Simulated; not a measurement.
Results of a calculation; reference values are marked as such.
Species: the neptunium ion Np82+. Configuration: [Ne] 3s1. Level of theory: non-relativistic Kohn-Sham, TPSS, spin-polarised, spherical densities, point nucleus; open shells are filled with parallel spins first (spin-orbit coupling, left out, can overturn this in heavy ions); meta-GGA in the generalised Kohn-Sham scheme; relativity is left out, which matters for an element this heavy (a radial shooting solver on a logarithmic mesh with Libxc functionals).

Radial electron density D(r) = 4 pi r^2 rho(r):

r (bohr),D(r) (e/bohr),spin D(r)
0.0006681,2.841,0.0405
0.0008291,4.246,0.0605
0.001029,6.302,0.0897
0.001277,9.269,0.132
0.001585,13.48,0.191
0.001967,19.34,0.273
0.002442,27.28,0.383
0.00303,37.67,0.524
0.003761,50.67,0.695
0.004668,65.98,0.883
0.005839,83.20,1.07
0.007247,99.02,1.19
0.008995,111.2,1.18
0.01116,116.8,0.990
0.01385,114.6,0.614
0.0172,106.6,0.181
0.02134,99.42,-0.000631
0.02649,100.9,0.451
0.03287,114.4,1.64
0.0408,132.0,2.95
0.05063,136.5,3.10
0.06284,115.3,1.52
0.07799,74.77,0.00657
0.0968,37.15,1.68
0.1201,17.54,6.27
0.1491,10.99,8.81
0.1851,6.635,6.40
0.2297,2.482,2.47
0.285,0.4754,0.475
0.3538,0.04040,0.0404
0.4391,0.001287,0.00129

D(r) has 2 maxima, at r = 0.0117, 0.0475 bohr, and minima at 0.0231 bohr, inside which lie 2.06 electrons.

Timing: the run behind this took 0.07 s of wall time on one thread (processor not recorded).
